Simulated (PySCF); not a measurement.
This PySCF input asks for the NMR shieldings of `C#CBC`, C3H5B; the geometry comes from GFN2-xTB.

```python
import basis_set_exchange as bse
import numpy as np
from pyscf import gto, dft
from pyscf.prop import nmr

atoms = """
C     2.252471   -0.677426   -0.259030
C     1.237438   -0.038328   -0.133165
B    -0.031974    0.752826    0.025339
C    -1.402013   -0.016011    0.124689
H     3.141160   -1.230284   -0.367664
H     0.030006    1.922258    0.086175
H    -1.499958   -0.767964   -0.657255
H    -2.276888    0.627901    0.090140
H    -1.436681   -0.566978    1.065592
"""
names = dict.fromkeys(["C", "B", "H"], "pcSseg-1")
basis = {el: gto.basis.parse(bse.get_basis(n, elements=[el], fmt="nwchem")) for el, n in names.items()}
mol = gto.M(atom=atoms, basis=basis, charge=0, verbose=0)
mf = dft.RKS(mol, xc="PBE0")
mf.grids.level = 2
mf.grids.alignment = dft.numint.BLKSIZE   # the property module wants whole blocks of grid points
mf.conv_tol = 1e-9
mf.kernel()

calc = nmr.RKS(mf)   # GIAO
C = mf.mo_coeff
Co = C[:, mf.mo_occ > 0]
resp = mf.gen_response(singlet=True, hermi=2)
def vind(x):   # induced exchange potential for any number of trial vectors
    d = np.einsum("pi,xij,qj->xpq", C, 2 * x.reshape(-1, C.shape[1], Co.shape[1]), Co, optimize=True)
    return np.einsum("xpq,pi,qj->xij", resp(d - d.transpose(0, 2, 1)), C, Co, optimize=True).ravel()
mo1, _ = nmr.rhf.solve_mo1(calc, with_cphf=vind)
sigma = calc.kernel(mo1)
for i, s in enumerate(sigma):   # ppm
    print("%2d %-2s %9.2f" % (i, mol.atom_pure_symbol(i), np.trace(s) / 3))
```

Question: What are the results?

Answer: 
```
 0 C      51.90
 1 C      86.94
 2 B      28.01
 3 C     170.29
 4 H      26.94
 5 H      24.63
 6 H      30.61
 7 H      30.06
 8 H      30.99
```

These numbers come from an equivalent density-fitted implementation of the same equations, which agrees with the script to about 0.01 ppm for H and up to a few tenths of a ppm for heavy atoms, so last digits may differ.

Size and cost of the density-fitted run: 93 basis functions, 5.4 s wall time on 1 thread of an Arm Neoverse V2, shared host; peak memory 0.41 GiB.
